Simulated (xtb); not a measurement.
ClIn, charge +2, triplet, at a GFN2-xTB geometry of the parent state (such geometries of metal compounds can be far from the true shape) (a state made from the parent by changing its charge; the spin is typed, not shown lowest); GFN0-xTB run with xtb.

Here is a job for xtb.
```
$ xtb mol.xyz --gfn 0 --chrg 2 --uhf 2 --json

# file mol.xyz
2

In    -0.00000000    -0.00000000    -0.63631162
Cl     0.00000000     0.00000000     1.83407468
```

Task: What does xtb print? Leave out banner, timings and long lists.

Result: 
```
   ID    Z sym.   atoms
    1   49 In     1
    2   17 Cl     2

           -------------------------------------------------
          |                Calculation Setup                |
           -------------------------------------------------

           -------------------------------------------------
          |                 G F N 0 - x T B                 |
           -------------------------------------------------

          ...................................................
          :                      SETUP                      :
          :.................................................:
          :  # basis functions                  20          :
          :  # atomic orbitals                  18          :
          :  # shells                            6          :
          :  # electrons                         8          :
          :  electronic temp.          300.0000000     K    :
          :  accuracy                    1.0000000          :
          :  -> integral cutoff          0.2500000E+02      :
          :  -> integral neglect         0.1000000E-07      :
          ...................................................

         :::::::::::::::::::::::::::::::::::::::::::::::::::::
         ::                     SUMMARY                     ::
         :::::::::::::::::::::::::::::::::::::::::::::::::::::
         :: total energy              -1.379425072558 Eh    ::
         :: gradient norm              0.053069766145 Eh/a0 ::
         :: HOMO-LUMO gap              7.668316442015 eV    ::
         ::.................................................::
         :: H0 energy                 -4.683649148579 Eh    ::
         :: repulsion energy           0.000957975180 Eh    ::
         :: electrostat energy         3.303469672952 Eh    ::
         :: -> Gsolv                   0.000000000000 Eh    ::
         ::    -> Gsasa                0.000000000000 Eh    ::
         ::    -> Gshift               0.000000000000 Eh    ::
         :: dispersion energy         -0.000203572111 Eh    ::
         :: short-range corr.          0.000000000000 Eh    ::
         :: add. restraining           0.000000000000 Eh    ::
         :: total charge               2.000000000000 e     ::
         :::::::::::::::::::::::::::::::::::::::::::::::::::::

           -------------------------------------------------
          |                Property Printout                |
           -------------------------------------------------

[...]
         5        1.0000           -0.4180733             -11.3764 (HOMO)
         6                         -0.1362678              -3.7080 (LUMO)
         7                         -0.1362678              -3.7080
         8                         -0.0773598              -2.1051
         9                         -0.0562279              -1.5300
        10                         -0.0562279              -1.5300
        11                         -0.0509675              -1.3869
        12                         -0.0509675              -1.3869
        13                         -0.0418559              -1.1390
        14                          0.0216769               0.5899
        15                          0.0216769               0.5899
        16                          0.0864321               2.3519
       ...                                ...                  ...
        18                          0.5647378              15.3673
      -------------------------------------------------------------
                  HL-Gap            0.2818054 Eh            7.6683 eV
             Fermi-level            0.0000000 Eh            0.0000 eV

     #   Z          covCN         q      C6AA      α(0)
     1  49 In       0.771     1.151   570.538    60.046
     2  17 Cl       0.771     0.849    75.615    13.291

 Mol. C6AA /au·bohr⁶  :       1029.013120
 Mol. C8AA /au·bohr⁸  :     117596.779899
 Mol. α(0) /au        :         73.337519

Wiberg/Mayer (AO) data.
largest (>0.10) Wiberg bond orders for each atom

 ---------------------------------------------------------------------------
     #   Z sym  total        # sym  WBO       # sym  WBO       # sym  WBO
 ---------------------------------------------------------------------------
     1  49 In   0.648 --     2 Cl   0.648
     2  17 Cl   0.648 --     1 In   0.648
 ---------------------------------------------------------------------------

Topologies differ in total number of bonds
Writing topology from bond orders to xtbtopo.mol

 dipole moment from electron density (au)
     X       Y       Z
   0.0000  -0.0000   1.0312  total (Debye):    2.621

           -------------------------------------------------
          | TOTAL ENERGY               -1.379425072558 Eh   |
          | GRADIENT NORM               0.053069766145 Eh/α |
          | HOMO-LUMO GAP               7.668316442015 eV   |
           -------------------------------------------------

normal termination of xtb
```
